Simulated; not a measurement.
All-electron atom: the tellurium ion Te+ in [Kr] 4d10 5s2 5p2 4f1 (not the ground configuration).

All-electron calculation, Dirac Kohn-Sham, BLYP, spin-unpolarised, spherical densities, point nucleus; open shells fill j = l - 1/2 first. Program: a radial shooting solver on a logarithmic mesh with Libxc functionals.

Energy parts (hartree):
| part | energy |
|---|---|
| total | -6796.63718 |
| kinetic | 7188.64844 |
| electron-nucleus | -16483.36258 |
| Hartree | 2674.31659 |
| exchange-correlation | -176.23964 |

Orbitals (lengths in bohr, moments of r in powers of bohr):
orbital  occ.  eigenvalue (hartree)     <r^2>   <1/r>  small-component weight
1s1/2       2             -1162.259  0.001048   55.58                3.66e-02
2s1/2       2             -178.6399   0.01688   12.94                7.80e-03
2p1/2       2             -167.4181   0.01250   12.93                7.83e-03
2p3/2       4             -157.3257   0.01379   11.96                7.45e-03
3s1/2       2             -35.97955    0.1186   4.602                2.29e-03
3p1/2       2             -31.36573    0.1133   4.512                2.24e-03
3p3/2       4             -29.48515    0.1216   4.274                2.13e-03
3d3/2       4             -21.34315    0.1030   4.127                2.01e-03
3d5/2       6             -20.94983    0.1054   4.065                1.98e-03
4s1/2       2              -6.57369    0.6606   1.837                6.45e-04
4p1/2       2              -4.98769    0.7324   1.724                5.83e-04
4p3/2       4              -4.62928    0.7858   1.647                5.50e-04
4d3/2       4              -2.09912     1.087   1.384                4.07e-04
4d5/2       6              -2.04487     1.115   1.364                3.98e-04
4f5/2       1              -0.08573     70.57  0.1570                6.06e-06
4f7/2       0              -0.08571     70.63  0.1568                6.04e-06
5s1/2       2              -1.04126     4.431  0.6572                1.13e-04
5p1/2       2              -0.68931     6.069  0.5577                8.28e-05
5p3/2       0              -0.65065     6.531  0.5350                7.73e-05
5d3/2       0              -0.24428     17.08  0.3304                3.09e-05
5d5/2       0              -0.24151     17.44  0.3269                3.04e-05
6s1/2       0              -0.26754     27.02  0.2612                2.30e-05

The highest occupied level is 4f5/2 at -2.333 eV. The configuration is held as typed, so some empty levels lie below it. The density falls to 0.001 e/bohr^3 at r = 4.12 bohr.

The calculation behind this needed 0.22 s of wall time on one thread (processor not recorded).
